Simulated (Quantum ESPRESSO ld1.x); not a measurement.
Species: the francium ion Fr2+. Configuration: [Hg] 6p5 (the NIST ground configuration). Method: non-relativistic Kohn-Sham, LDA (Slater exchange, VWN5 correlation), spin-unpolarised, spherical densities, point nucleus; relativity is left out, which matters for an element this heavy; computed with ld1.x of Quantum ESPRESSO 7.5.

Unscreened Slater integrals over Kohn-Sham orbitals (cm^-1). Empty in this configuration: 5f, 7s.

integral,value
"F0(5f,5f)",96701
"F2(5f,5f)",45320
"F4(5f,5f)",28554
"F6(5f,5f)",20591
"F0(5f,7s)",55325
"G3(5f,7s)",6427.4
"F0(5f,6p)",91761
"F2(5f,6p)",43930
"G2(5f,6p)",35382
"G4(5f,6p)",24866
"F0(5f,6s)",98583
"G3(5f,6s)",32728
"F0(5f,5d)",124430
"F2(5f,5d)",50126
"F4(5f,5d)",30112
"G1(5f,5d)",54046
"G3(5f,5d)",32772
"G5(5f,5d)",23129
"F0(7s,7s)",45383
"F0(7s,6p)",54964
"G1(7s,6p)",5125.0
"F0(7s,6s)",55990
"G0(7s,6s)",3020.1
"F0(7s,5d)",59492
"G2(7s,5d)",2258.2
"F0(6p,6p)",89724
"F2(6p,6p)",49216
"F0(6p,6s)",95100
"G1(6p,6s)",64781
"F0(6p,5d)",110200
"F2(6p,5d)",34591
"G1(6p,5d)",9874.2
"G3(6p,5d)",9510.8
"F0(6s,6s)",101940
"F0(6s,5d)",122730
"G2(6s,5d)",15117
"F0(5d,5d)",193490
"F2(5d,5d)",102550
"F4(5d,5d)",69506

Derived for the open shells (J is the average intra-shell exchange parameter used in DFT+U). 6p: J = F2/5 = 9843 cm^-1.

The run behind this took 1.3 s on one thread (processor not recorded).
